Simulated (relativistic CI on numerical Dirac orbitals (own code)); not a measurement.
**Cm94+: computed level list**

Computed by Dirac-Coulomb-Breit CI, separate exchange-only KLI orbitals for each configuration, QED by a radiative potential, unscaled Slater integrals (own radial code, finite nucleus).

Configurations in the expansion: 1s², 1s2s, 1s2p, 1s3s, 1s3p, 1s3d, 1s4s, 1s4p, 1s4d, 1s4f, 1s5s, 1s5p, 1s5d, 1s5f, 1s5g, 1s6s, 1s6p, 1s6d, 2s². Levels of other configurations are missing.

```csv
No.,Configuration,Term,J,E (10³ cm⁻¹),%,Landé g,jj configuration (%)
1,1s²,¹S,0,0,100,,closed (100)
2,1s2s,³S,1,855351,100,1.764,1s 2s (100)
3,1s2p,³P°,1,856536,67,1.096,1s 2p1/2 (100)
4,1s2p,³P°,0,857624,100,,1s 2p1/2 (100)
5,1s2s,¹S,0,857683,100,,1s 2s (100)
6,1s2p,³P°,2,900057,100,1.357,1s 2p3/2 (100)
7,1s2p,¹P°,1,900598,67,1.179,1s 2p3/2 (100)
8,1s3s,³S,1,1027705,100,1.792,1s 3s (100)
9,1s3p,³P°,1,1027996,67,1.124,1s 3p1/2 (100)
10,1s3p,³P°,0,1028271,100,,1s 3p1/2 (100)
11,1s3s,¹S,0,1028320,100,,1s 3s (100)
12,1s3p,³P°,2,1040982,100,1.384,1s 3p3/2 (100)
13,1s3d,³D,2,1041043,60,0.983,1s 3d3/2 (100)
14,1s3d,³D,1,1041119,100,0.557,1s 3d3/2 (100)
15,1s3p,¹P°,1,1041153,67,1.224,1s 3p3/2 (100)
16,1s3d,³D,3,1044264,100,1.248,1s 3d5/2 (100)
17,1s3d,¹D,2,1044310,60,1.098,1s 3d5/2 (100)
18,1s4s,³S,1,1085895,100,1.801,1s 4s (100)
19,1s4p,³P°,1,1086007,67,1.134,1s 4p1/2 (100)
20,1s4p,³P°,0,1086115,100,,1s 4p1/2 (100)
21,1s4s,¹S,0,1086140,100,,1s 4s (100)
22,1s4p,³P°,2,1091408,100,1.394,1s 4p3/2 (100)
23,1s4d,³D,2,1091436,60,0.993,1s 4d3/2 (100)
24,1s4d,³D,1,1091468,100,0.573,1s 4d3/2 (100)
25,1s4p,¹P°,1,1091482,67,1.240,1s 4p3/2 (100)
26,1s4f,³F°,3,1092808,57,0.971,1s 4f5/2 (100)
27,1s4d,³D,3,1092808,100,1.258,1s 4d5/2 (100)
28,1s4f,³F°,2,1092822,100,0.711,1s 4f5/2 (100)
29,1s4d,¹D,2,1092829,60,1.112,1s 4d5/2 (100)
30,1s4f,³F°,4,1093456,100,1.190,1s 4f7/2 (100)
```

Energies count from the lowest computed level; ° marks odd parity. Filled j subshells are mostly left out of the jj labels.

The mean weight of the leading LS term, summed over parents, in these 30 levels is 87 %, and that of the leading jj configuration (from the same eigenvectors) 100 %, so jj coupling describes them better and the LS labels are nominal.

At this charge energies of transitions that change n are usually good to better than 1 %, and those within a shell (Δn = 0) to a few per cent.

LS names give the leading component of a level, which can be under half, so a name can repeat, a term be missing and a line seem to break the LS rules.

A run of the calculation behind this needed 1.4 s on one thread (processor not recorded).
